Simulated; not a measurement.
The numbers below are computed, except where a source is named.
Q: All-electron atom: Ra V in [Hg] 6p4. Code: a radial shooting solver on a logarithmic mesh with Libxc functionals. Model: scalar-relativistic Kohn-Sham, r2SCAN, spin-polarised, spherical densities, finite nucleus; open shells are filled with parallel spins first (spin-orbit coupling, left out, can overturn this in heavy ions); meta-GGA in the generalised Kohn-Sham scheme; Fermi nuclear charge, rms radius 5.7211 fm. Some entries of the table are withheld. Estimate them.

orbital  occ.  eigenvalue (eV)  <r> (bohr)
1s up       1        -104280.0     0.01457
1s down     1        -104279.9     0.01457
2s up       1        -19230.21     0.06119
2s down     1        -19230.19     0.06119
2p up       3        -16213.42     0.05640
2p down     3        -16213.35     0.05640
3s up       1        -4812.380      0.1577
3s down     1        -4812.343      0.1577
3p up       3        -3961.535      0.1610
3p down     3        -3961.485      0.1610
3d up       5        -3169.042      0.1463
3d down     5        -3168.988      0.1463
4s up       1        -1217.275      0.3438
4s down     1        -1217.173      0.3438
4p up       3        -937.7737      0.3683
4p down     3        -937.6731      0.3683
4d up       5        -637.2107      0.3840
4d down     5        -637.0956      0.3840
4f up       7        -312.9331      0.3878
4f down     7        -312.8058      0.3877
5s up       1        -283.7375      0.7332
5s down     1        -283.4540      0.7336
5p up       3        -200.2915      0.8255
5p down     3        -200.1008      0.8255
5d up       5        -107.7503      0.9926
5d down     5        -107.4301      0.9881
6s up       1         -71.6938       1.636
6s down     1         -69.5017       1.623
6p up       3         -51.2751         (1)
6p down     1         -48.8162         (2)

A: 
(1) 6p up <r> (bohr): 1.931
(2) 6p down <r> (bohr): 1.936

Timing: the run behind this took 0.26 s of wall time on one thread (processor not recorded).
